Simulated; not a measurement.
Reactions of C₂H₇GeNO (`[CH3][GeH]([NH2])[CH]=O`).

Computed with an electronic-structure code on PBE0-D4/def2-TZVP structures; ΔE is electronic, products minus reactants. CCSD(T)/CBS adds triple-zeta CCSD(T) − MP2 to the extrapolated MP2 energy (def2 sets, frozen cores). This one scheme is used for every species. Triplets are unrestricted, without spin–orbit coupling. For Ge outer-core shells are correlated without core-valence functions, which leaves a few kJ/mol of doubt a bond. Scalar relativity is left out up to krypton. One conformer a species, not always the lowest.

Problem. Order these by ΔE at CCSD(T)/CBS, lowest first. (Estimate.)
A. `[CH3][GeH]([NH2])[CH]=O` → `C=C(N)[O][GeH3]`
B. `[CH3][GeH]([NH2])[CH]=O` → `[NH2][GeH2][CH]=O` + `[CH2]` (triplet)
C. `[CH3][GeH]([NH2])[CH]=O` + H₂ → `[NH2][GeH2][CH]=O` + CH₄
D. `[CH3][GeH]([NH2])[CH]=O` → `C=O` + `[CH3][Ge][NH2]`
E. `[CH3][GeH]([NH2])[CH]=O` + HCl → `[CH3][GeH]([NH2])[Cl]` + `C=O`
F. `[CH3][GeH]([NH2])[CH]=O` → `NC=O` + `[CH3][GeH]`
G. `[CH3][GeH]([NH2])[CH]=O` + `O[CH2][GeH3]` → `[CH3][GeH]([NH2])[OH]` + `O=C[CH2][GeH3]`
H. `[CH3][GeH]([NH2])[CH]=O` + H–F → `[CH3][GeH]([F])[CH]=O` + NH₃

Solution. G (-172.9 kJ/mol), E (-114.2 kJ/mol), H (-55.6 kJ/mol), C (-27.4 kJ/mol), A (+28.9 kJ/mol), D (+62.2 kJ/mol), F (+111.7 kJ/mol), B (+475.7 kJ/mol).

Largest T1 diagnostic: 0.016, for `NC=O`.

Wall-clock times of runs on species here (2 to 12 atoms): PBE0-D4/def2-TZVP vibrational analysis (13 runs), 0.15 s to 2.4 min each; PBE0-D4/def2-TZVP relaxation (18 runs), 0.15 s to 5.6 min each. They ran on 2 to 4 threads of various AMD EPYC, Arm Neoverse and Intel Xeon processors (where recorded). Some hosts were shared, and the program was a development build.
